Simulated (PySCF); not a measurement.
# Field gradients at the hydrogen positions

Compound: C7H14Si2.
Cartesian coordinates in Å at the GFN2-xTB level; atoms count from 1:
```xyz
23
C7H14Si2 angstrom
C     -2.7469   -0.2919   -1.7546
C     -2.0528   -0.4709   -0.6467
C     -1.3000    0.6104    0.0680
C     -1.7656    0.7076    1.5239
C      0.1760    0.3128    0.0048
C      1.0381    1.1330   -0.6042
Si     2.8614    0.6774   -0.6099
C      2.7498   -0.9891    0.3085
Si     0.9238   -1.2446    0.7809
H     -2.8277    0.6752   -2.2242
H     -3.2667   -1.1002   -2.2409
H     -1.9848   -1.4507   -0.1928
H     -1.4953    1.5682   -0.4301
H     -2.8136    0.9979    1.5643
H     -1.1766    1.4502    2.0582
H     -1.6509   -0.2515    2.0228
H      0.6850    2.0438   -1.0753
H      3.6625    1.6710    0.1194
H      3.3905    0.5419   -1.9735
H      3.1000   -1.8033   -0.3210
H      3.3857   -0.9986    1.1898
H      0.3693   -2.4776    0.2037
H      0.7340   -1.2841    2.2387
```

Level: PBE0/pcSseg-1 (PySCF, non-relativistic); Q(2H) = 0.00286 b; rigid geometry, the same for H and D, with no vibrational averaging.

Question: Rank these positions by the coupling χzz of a deuteron there, largest first.
A. H13 (methine hydrogen)
B. H17 (vinylic hydrogen)
C. H22 (Si–H hydrogen)
D. H10 (vinylic hydrogen)
E. H16 (methyl hydrogen)

Answer: D (225 kHz), B (219 kHz), E (211 kHz), A (195 kHz), C (106 kHz).

What are Vzz, η and χzz (234.96 MHz × Q × Vzz) at all hydrogens?

| atom | bonded to | bond length (Å) | Vzz (au) | η | χzz (kHz) |
| --- | --- | --- | --- | --- | --- |
| H10 | C1 | 1.078 | 0.3355 | 0.06 | 225 |
| H11 | C1 | 1.077 | 0.3377 | 0.05 | 227 |
| H12 | C2 | 1.082 | 0.3238 | 0.06 | 218 |
| H13 | C3 | 1.097 | 0.2904 | 0.01 | 195 |
| H14 | C4 | 1.088 | 0.3136 | 0.02 | 211 |
| H15 | C4 | 1.088 | 0.3135 | 0.02 | 211 |
| H16 | C4 | 1.087 | 0.3143 | 0.03 | 211 |
| H17 | C6 | 1.085 | 0.3253 | 0.03 | 219 |
| H18 | Si7 | 1.470 | 0.1583 | 0.02 | 106 |
| H19 | Si7 | 1.469 | 0.1589 | 0.02 | 107 |
| H20 | C8 | 1.087 | 0.3283 | 0.02 | 221 |
| H21 | C8 | 1.087 | 0.3290 | 0.02 | 221 |
| H22 | Si9 | 1.470 | 0.1584 | 0.02 | 106 |
| H23 | Si9 | 1.471 | 0.1582 | 0.02 | 106 |

Average by the element that carries the hydrogen.

on C: 216 kHz over 10 positions, mean bond length 1.086 Å; on Si: 106 kHz over 4 positions, mean bond length 1.470 Å.

How does χzz go with the bond length over the 10 C–H bonds?

A straight-line fit has a slope of -14.7 kHz for each 0.01 Å, with a correlation coefficient of -0.91, over lengths from 1.077 to 1.097 Å. The longer bonds have the smaller couplings here.

Give the 2H NMR doublet splittings at H19 for a magnetic field along the z, y and x axes of the gradient: 3χ/2, 3χ(1 + η)/4, 3χ(1 − η)/4.

With |χ| = 106.8 kHz and η = 0.016: 160, 81 and 79 kHz, to first order and without motion.

Geometry: GFN2-xTB, one conformer, isolated molecule. GFN2-xTB bond lengths can be off by several hundredths of an ångström, more for odd bonds, and the gradients follow them. With so small a basis the couplings can be 20 % off.

The PBE0/pcSseg-1 NMR shielding run behind this (23 atoms in its input) took 1.8 min of wall time on one thread of Arm Neoverse N1, with a peak memory of 1 GiB. The host was shared with other jobs, which can slow a run.
